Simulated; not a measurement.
Results of a calculation; reference values are marked as such.
Kinetic energies: the exact non-interacting value of the Kohn-Sham orbitals and orbital-free approximations, as 100 (|E| - |E exact|)/|E exact|, negative where the magnitude is too small. Species: Cs4+ [Kr] 4d10 5s2 5p3; Md68+ [Ar] 3d10 4s2 4p3. Level of theory: non-relativistic Kohn-Sham, exchange-only LDA, spin-polarised, spherical densities, point nucleus (a radial shooting solver on a logarithmic mesh with Libxc functionals). Every spin shell is full or empty, so the densities are truly spherical. Functionals are evaluated on that one density, not self-consistently.

functional          Cs4+    Md68+
exact (hartree)  7541.62  27888.6
Thomas-Fermi       -5.17    -4.90
TF + vW           +35.11   +33.30
TF + vW/5          +2.88    +2.74
APBEK              +0.09    +0.09
Perdew 92          -0.69    -0.65
Thakkar            -0.63    -0.68
LKT               +18.48   +17.48
PG1               +14.49   +13.72

Timing: of two timed runs behind this, the shorter needed 0.16 s of wall time and the longer 0.23 s, on one thread (processor not recorded).
